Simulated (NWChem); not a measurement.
System: AlH₄O₃F; SMILES of its parts O.[OH][Al]([OH])[F]

NWChem input:

```
start job
memory heap 200 mb stack 900 mb global 1100 mb
geometry units angstroms noautosym nocenter noautoz
  Al     0.002160     0.236518     0.127777
  F      1.408163    -0.079200     0.984576
  O     -0.269412     1.840085    -0.423779
  H      0.453440     2.477830    -0.389506
  O     -1.393157    -0.744257     0.447386
  H     -2.208308    -0.341188     0.766342
  O      0.448768    -1.037939    -1.337513
  H     -0.334233    -1.618066    -1.225701
  H      1.228436    -1.542151    -1.041365
end
basis spherical
  Al library def2-svp
  F library def2-svp
  O library def2-svp
  H library def2-svp
end
dft
  xc xpbe96 cpbe96
  iterations 150
end
property
  response 1 0.0
end
task dft property
```

NWChem printed, in part:

```
             Northwest Computational Chemistry Package (NWChem) 7.3.0
             --------------------------------------------------------

                             Geometry "geometry" -> ""
                             -------------------------

 Output coordinates in angstroms (scale by  1.889725989 to convert to a.u.)

  No.       Tag          Charge          X              Y              Z
 ---- ---------------- ---------- -------------- -------------- --------------
    1 Al                  13.0000     0.00216000     0.23651800     0.12777700
    2 F                    9.0000     1.40816300    -0.07920000     0.98457600
    3 O                    8.0000    -0.26941200     1.84008500    -0.42377900
    4 H                    1.0000     0.45344000     2.47783000    -0.38950600
    5 O                    8.0000    -1.39315700    -0.74425700     0.44738600
    6 H                    1.0000    -2.20830800    -0.34118800     0.76634200
    7 O                    8.0000     0.44876800    -1.03793900    -1.33751300
    8 H                    1.0000    -0.33423300    -1.61806600    -1.22570100
    9 H                    1.0000     1.22843600    -1.54215100    -1.04136500

 Effective nuclear repulsion energy (a.u.)     250.8790059452

  pbe96 is a nonlocal functional; adding pw91lda local functional.
                              NWChem Property Module
                              ----------------------

                                 NWChem DFT Module
                                 -----------------

 Summary of "ao basis" -> "ao basis" (spherical)
 ------------------------------------------------------------------------------
       Tag                 Description            Shells   Functions and Types
 ---------------- ------------------------------  ------  ---------------------
 Al                         def2-svp                 8       18   4s3p1d
 F                          def2-svp                 6       14   3s2p1d
 O                          def2-svp                 6       14   3s2p1d
 H                          def2-svp                 3        5   2s1p

            General Information
            -------------------
          SCF calculation type: DFT
          Wavefunction type:  closed shell.
          No. of atoms     :     9
          No. of electrons :    50
           Alpha electrons :    25
            Beta electrons :    25
          Charge           :     0
          Spin multiplicity:     1
          Use of symmetry is: off; symmetry adaption is: off
          Maximum number of iterations: 150
          AO basis - number of functions:    94
                     number of shells:    44
          Convergence on energy requested:  1.00D-06
          Convergence on density requested:  1.00D-05
          Convergence on gradient requested:  5.00D-04

              XC Information
              --------------
          PerdewBurkeErnzerhof Exchange Functional  1.000
            Perdew 1991 LDA Correlation Functional  1.000 local
           PerdewBurkeErnz. Correlation Functional  1.000 non-local

             Grid Information
             ----------------
          Grid used for XC integration:  medium
          Radial quadrature: Mura-Knowles
          Angular quadrature: Lebedev.
          Tag              B.-S. Rad. Rad. Pts. Rad. Cut. Ang. Pts.
          ---              ---------- --------- --------- ---------
          Al                  1.25       88           8.0       590
          F                   0.50       49          10.0       434
          O                   0.60       49          10.0       434
          H                   0.35       45          11.0       434
          Grid pruning is: on
          Number of quadrature shells:   464
          Spatial weights used:  Erf1

      Superposition of Atomic Density Guess
      -------------------------------------

 Sum of atomic energies:        -567.15450622

      Non-variational initial energy
      ------------------------------

 Total energy =    -568.128418
 1-e energy   =   -1285.355266
 2-e energy   =     466.347842
 HOMO         =      -0.497963
 LUMO         =      -0.024796

   convergence    iter        energy       DeltaE   RMS-Dens  Diis-err
 ---------------- ----- ----------------- --------- --------- ---------
 d= 0,ls=0.0,diis     1   -569.5944613370 -8.20D+02  2.22D-02  1.54D+00
 d= 0,ls=0.0,diis     2   -569.2875750522  3.07D-01  1.38D-02  5.06D+00
 d= 0,ls=0.0,diis     3   -569.7551093891 -4.68D-01  1.82D-03  5.04D-02
 d= 0,ls=0.0,diis     4   -569.7577541279 -2.64D-03  8.62D-04  2.39D-02
 d= 0,ls=0.0,diis     5   -569.7598314283 -2.08D-03  1.88D-04  1.06D-03
  Resetting Diis
 d= 0,ls=0.0,diis     6   -569.7599194474 -8.80D-05  5.57D-05  7.35D-05
 d= 0,ls=0.0,diis     7   -569.7599257762 -6.33D-06  3.29D-05  4.85D-06
 d= 0,ls=0.0,diis     8   -569.7599246091  1.17D-06  2.26D-05  1.80D-05
 d= 0,ls=0.0,diis     9   -569.7599261955 -1.59D-06  2.78D-06  1.38D-07
 d= 0,ls=0.0,diis    10   -569.7599262079 -1.25D-08  7.64D-07  1.59D-08

         Total DFT energy =     -569.759926207932
      One electron energy =    -1291.057197349706
           Coulomb energy =      526.484581219842
    Exchange-Corr. energy =      -56.066316023287
 Nuclear repulsion energy =      250.879005945219

 Numeric. integr. density =       49.999996941696

                       DFT Final Molecular Orbital Analysis
                       ------------------------------------

 Vector   23  Occ=2.000000D+00  E=-2.567536D-01
              MO Center= -2.3D-01,  1.5D+00, -2.5D-01, r^2= 1.9D+00
   Bfn.  Coefficient  Atom+Function         Bfn.  Coefficient  Atom+Function
  ----- ------------  ---------------      ----- ------------  ---------------
    36      0.418958  3 O  px                37     -0.307378  3 O  py
    39      0.293575  3 O  px                40     -0.214380  3 O  py
    23      0.181615  2 F  py                38      0.178260  3 O  pz
    26     -0.124053  2 F  py                41      0.122792  3 O  pz
    35     -0.120210  3 O  s                 56     -0.120730  5 O  py

 Vector   24  Occ=2.000000D+00  E=-2.424194D-01
              MO Center= -9.6D-01, -6.0D-02,  2.4D-01, r^2= 2.6D+00
   Bfn.  Coefficient  Atom+Function         Bfn.  Coefficient  Atom+Function
  ----- ------------  ---------------      ----- ------------  ---------------
    57      0.454987  5 O  pz                60      0.345854  5 O  pz
    38      0.226463  3 O  pz                56     -0.192721  5 O  py
    36     -0.172700  3 O  px                41      0.163868  3 O  pz
    59     -0.145482  5 O  py                39     -0.128635  3 O  px
    13      0.127179  1 Al pz                55      0.127416  5 O  px

 Vector   25  Occ=2.000000D+00  E=-2.349975D-01
              MO Center= -5.2D-01,  1.1D+00, -1.8D-01, r^2= 2.4D+00
   Bfn.  Coefficient  Atom+Function         Bfn.  Coefficient  Atom+Function
  ----- ------------  ---------------      ----- ------------  ---------------
    38      0.502399  3 O  pz                41      0.379621  3 O  pz
    57     -0.297464  5 O  pz                60     -0.236384  5 O  pz
    55     -0.115701  5 O  px                37      0.107366  3 O  py
    36     -0.089224  3 O  px                40      0.084902  3 O  py
    58     -0.083951  5 O  px                23      0.074629  2 F  py

 Vector   26  Occ=0.000000D+00  E=-2.760813D-02
              MO Center=  3.1D-01, -8.3D-01, -5.6D-01, r^2= 5.5D+00
   Bfn.  Coefficient  Atom+Function         Bfn.  Coefficient  Atom+Function
  ----- ------------  ---------------      ----- ------------  ---------------
    73     -0.707738  7 O  s                  4      0.695288  1 Al s
    91      0.587713  9 H  s                 86      0.435880  8 H  s
    54     -0.296842  5 O  s                 35     -0.236679  3 O  s
    72     -0.222770  7 O  s                 67      0.175472  6 H  s
    78      0.164367  7 O  py                21     -0.156144  2 F  s

 Vector   27  Occ=0.000000D+00  E= 2.388839D-02
              MO Center=  1.1D-01,  1.7D-01,  6.8D-02, r^2= 6.9D+00
   Bfn.  Coefficient  Atom+Function         Bfn.  Coefficient  Atom+Function
  ----- ------------  ---------------      ----- ------------  ---------------
     4      0.740886  1 Al s                 91     -0.697616  9 H  s
    73      0.500369  7 O  s                 35     -0.442887  3 O  s
    48      0.360897  4 H  s                 54     -0.266750  5 O  s
    86     -0.264620  8 H  s                 67      0.259525  6 H  s
    13      0.207651  1 Al pz                78     -0.198144  7 O  py

 Vector   28  Occ=0.000000D+00  E= 5.484654D-02
              MO Center= -3.6D-01,  5.4D-02, -2.6D-01, r^2= 7.3D+00
   Bfn.  Coefficient  Atom+Function         Bfn.  Coefficient  Atom+Function
  ----- ------------  ---------------      ----- ------------  ---------------
    86      0.732700  8 H  s                 67      0.640592  6 H  s
    54     -0.543737  5 O  s                 48     -0.505621  4 H  s
    91     -0.452625  9 H  s                 35      0.404534  3 O  s
    77      0.310993  7 O  px                 4     -0.269595  1 Al s
    11     -0.264828  1 Al px                74      0.233342  7 O  px

     Multipole analysis of the density
     ---------------------------------

     L   x y z        total         alpha         beta         nuclear
     -   - - -        -----         -----         ----         -------
     0   0 0 0     -0.000000    -25.000000    -25.000000     50.000000

     1   1 0 0      0.117255     -1.954379     -1.954379      4.026012
     1   0 1 0     -0.719282     -2.061784     -2.061784      3.404287
     1   0 0 1     -0.643295      1.453933      1.453933     -3.551160

     2   2 0 0    -23.723356    -87.333020    -87.333020    150.942684
     2   1 1 0      0.183254     -0.138585     -0.138585      0.460424
     2   1 0 1     -3.422632     -3.261757     -3.261757      3.100882
     2   0 2 0    -21.415442   -103.864810   -103.864810    186.314178
     2   0 1 1      3.859560     -5.672416     -5.672416     15.204393
     2   0 0 2    -26.065558    -65.905974    -65.905974    105.746391

 *** CALLING NEW AORESP DRIVER FOR CLOSED AND OPEN SHELLS ***
 Entering AOResponse driver routine

--------------------------------------------------------------------------------

          -----------------------------------------------
          Solving response equations for perturbing field
          -----------------------------------------------

 number of frequencies:     1
 frequency in a.u.:  0.0000000E+00
 Perturbing field: electric
 Using El. Dipole Length Gauge

 Setting up CPKS with frequency omega =      0.00000000 a.u.

 STATIC response

                                NWChem CPHF Module
                                ------------------

  scftype          =     RHF
  nclosed          =       25
  nopen            =        0
  variables        =     1725
  # of vectors     =        3
  tolerance        = 0.10D-03
  level shift      = 0.00D+00
  max iterations   =       50
  max subspace     =       30

 SCF residual:    3.3284642326654961E-005

Iterative solution of linear equations
  No. of variables     1725
  No. of equations        3
  Maximum subspace       30
        Iterations       50
       Convergence  1.0D-04

   iter   nsub   residual    time
   ----  ------  --------  ---------
     1      3    1.62D+00       6.8
     2      6    1.83D+00       7.9
     3      9    1.93D-01       9.0
     4     12    7.01D-02      10.1
     5     15    1.33D-02      11.2
     6     18    6.42D-04      12.4
     7     21    8.99D-05      13.5

 Electric Dipole Response Matrix (nonzero elements):

              1        2        3
    1   31.3912   0.2108  -1.1369
    2    0.2109  33.1282   0.8250
    3   -1.1369   0.8250  26.9102

 ------------------------------------------
 average:        30.47656 + I       0.00000

 DFT Linear Response polarizability / au
 Frequency  =       0.0000000 / au
              X              Y              Z
 -----------------------------------------------
 X      31.3912159      0.2108467     -1.1368899
 Y       0.2108942     33.1282376      0.8249958
 Z      -1.1369015      0.8250306     26.9102356
 -----------------------------------------------
 Eigenvalues =      31.6630505     33.2381826     26.5284559
 Isotropic   =      30.4765630
 Anisotropic =       6.0772335
 -----------------------------------------------

 Magnetic Dipole Response Matrix (nonzero elements):

 Exiting AOResponse driver routine
```

Level: PBE/def2-SVP. Structure relaxed at the B3LYP/6-31G* (spherical d) level.
